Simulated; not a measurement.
Reactions of AlClFH$_{3}$Si (`[F][AlH][SiH2]Cl`).

Program: an electronic-structure code. Geometries: PBE0-D4/def2-TZVP. ΔE: electronic, gas phase. CCSD(T)/CBS is the MP2 limit (def2-TZVPP, def2-QZVPP) plus CCSD(T) − MP2 in def2-TZVPP, frozen cores. This one scheme is used for every species, atoms too. Functionals use def2-TZVPP. Open shells (•) are unrestricted, without spin–orbit coupling. Spin–orbit coupling would lower the free atoms: a little for Al, Cl, F, Si. For Br, Se outer-core shells are correlated without core-valence functions, so the limit isn't a true one: a few kJ/mol of doubt a bond, and 10 to 20 or more in all where bonds break to atoms. Scalar relativity is left out up to krypton. Each species was taken in one conformer, which may not be the lowest. Close contacts that the SMILES don't draw, and that count in the energies: Al···F 1.96 Å in `[F][AlH][SiH2][SiH2][AlH2]`; Cl···Al 2.50 Å in `[SiH3][CH2][AlH][SiH2]Cl`.

```csv
reaction,r2SCAN-D4 (kcal/mol),B2PLYP (kcal/mol),ωB97M-V (kcal/mol),MP2/CBS(def2) (kcal/mol),CCSD(T)/CBS(def2) (kcal/mol)
`[F][AlH][SiH2]Cl` + `[AlH2][SiH3]` → `[F][AlH][SiH2][SiH2][AlH2]` + HCl,0.2,5.6,2.5,3.6,2.1
`[F][AlH][SiH2]Cl` → Al• + Cl• + F• + 3 H• + Si•,512.8,502.8,511.4,523.7,514.5
`[F][AlH][SiH2]Cl` + PH₃ → `[F][AlH][PH2]` + `[SiH3]Cl`,-12.1,-11.9,-12.2,-13.7,-12.0
`[F][AlH][SiH2]Cl` + `NB(F)F` → `NB(F)[SiH2]Cl` + `[F][AlH][F]`,-7.8,-8.6,-8.6,-11.1,-9.3
`[F][AlH][SiH2]Cl` + `C[SiH3]` → `[SiH3][CH2][AlH][SiH2]Cl` + H–F,41.9,46.3,40.9,41.3,41.8
`[F][AlH][SiH2]Cl` + `F[Si](F)(S)Cl` → `F[Si](F)(Cl)S[SiH2]Cl` + `[F][AlH2]`,-15.2,-14.4,-16.8,-18.9,-15.5
`[F][AlH][SiH2]Cl` + HBr → `Cl[SiH2]Br` + `[F][AlH2]`,-21.8,-22.6,-23.6,-25.8,-22.6
`[F][AlH][SiH2]Cl` + `C1N[SiH2]1` → `[AlH2][SiH2]Cl` + `FC1N[SiH2]1`,60.3,62.0,60.1,65.9,63.1
`[F][AlH][SiH2]Cl` + H₂Se → `[F][AlH][SeH]` + `[SiH3]Cl`,-29.7,-30.1,-30.2,-32.7,-30.1
`[F][AlH][SiH2]Cl` + `CB(C)C=O` → `O=[CH][AlH][F]` + `CB(C)[SiH2]Cl`,9.1,8.6,7.5,7.8,8.2
```

Largest T1 diagnostic: 0.018, for Al•.

Wall-clock times of runs on species here (2 to 13 atoms): PBE0-D4/def2-TZVPP single point (26 runs), 0.15 to 8 s each on 2 to 4 threads, plus one NVIDIA H100 GPU for one of the runs; PBE0-D4/def2-TZVP vibrational analysis (22 runs), 1.2 s to 4.7 min each on 2 to 4 threads. They ran on various AMD EPYC, Arm Neoverse and Intel Xeon processors (where recorded). Some hosts and some GPUs were shared with other jobs. The program was a development build.
